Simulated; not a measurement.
All-electron atom: Cm XXXVIII in [Kr] 4d8 4f13 5p2 (not the ground configuration). All-electron calculation, scalar-relativistic Kohn-Sham, r2SCAN, spin-polarised, spherical densities, finite nucleus; open shells are filled with parallel spins first (spin-orbit coupling, left out, can overturn this in heavy ions); meta-GGA in the generalised Kohn-Sham scheme; Fermi nuclear charge, rms radius 5.8153 fm. Program: a radial shooting solver on a logarithmic mesh with Libxc functionals.

Radial electron density D(r) = 4 pi r^2 rho(r):

```
   r/bohr * D(r) (the largest magnitude, 189, reaches the edge; | marks zero)
0.0006734 |    *
0.0007715 |     *
0.0008769 |      *
0.0009966 |       *
 0.001133 |        *
 0.001287 |          *
 0.001475 |            *
 0.001676 |              *
 0.001905 |                *
 0.002165 |                  *
 0.002461 |                     *
 0.002797 |                        *
 0.003205 |                           *
 0.003642 |                             *
  0.00414 |                                *
 0.004705 |                                   *
 0.005348 |                                     *
 0.006127 |                                       *
 0.006963 |                                        *
 0.007914 |                                        *
 0.008995 |                                        *
  0.01022 |                                       *
  0.01171 |                                     *
  0.01331 |                                    *
  0.01513 |                                   *
   0.0172 |                                   *
  0.01954 |                                    *
  0.02239 |                                       *
  0.02545 |                                           *
  0.02892 |                                                *
  0.03287 |                                                    *
  0.03736 |                                                      *
  0.04246 |                                                      *
  0.04865 |                                                   *
  0.05529 |                                               *
  0.06284 |                                           *
  0.07142 |                                          *
  0.08118 |                                            *
    0.093 |                                                *
   0.1057 |                                                   *
   0.1201 |                                                    *
   0.1365 |                                               *
   0.1552 |                                        *
   0.1778 |                                  *
   0.2021 |                               *
   0.2297 |                                *
    0.261 |                                  *
   0.2967 |                                  *
   0.3399 |                            *
   0.3863 |                    *
   0.4391 |             *
    0.499 |       *
   0.5672 |   *
   0.6446 | *
   0.7385 |*
   0.8394 |*
    0.954 *
    1.084 *
    1.232 *
    1.412 *
    1.605 *
```

D(r) has 4 maxima, at r = 0.00785, 0.0395, 0.114, 0.272 bohr, and minima at 0.0161, 0.0709, 0.204 bohr, inside which lie 1.82, 10.78, 30.67 electrons.

Time and hardware: the run behind this took 0.24 s of wall time on one thread (processor not recorded).
